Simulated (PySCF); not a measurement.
The numbers are results of PBE-D3(BJ)/def2-TZVP // B3LYP-D3(BJ)/def2-TZVP run with PySCF, not measurements. Isolated molecules, 0 K electronic values unless said otherwise. One relaxed conformer stands for a flexible species; it need not be the lowest. Delta-SCF ions had no search for a lower state. 

Reference species (SMILES): `C=CC(=O)C` (C–C–C–O torsion 0°) (neutral, multiplicity 1).

| Item | Value |
|---|---|
| S1 oscillator strength | 0.000 |
| vertical ionisation energy (Delta-SCF) | 9.34 eV |

Changed species: `C#CC(=O)C` (X = ethynyl; the reference has X = vinyl).

Problem. What does the change do to the S1 oscillator strength and vertical ionisation energy (Delta-SCF)?

Solution. the S1 oscillator strength stays essentially unchanged; the vertical ionisation energy (Delta-SCF) rises by 0.51 eV, to 9.85 eV.
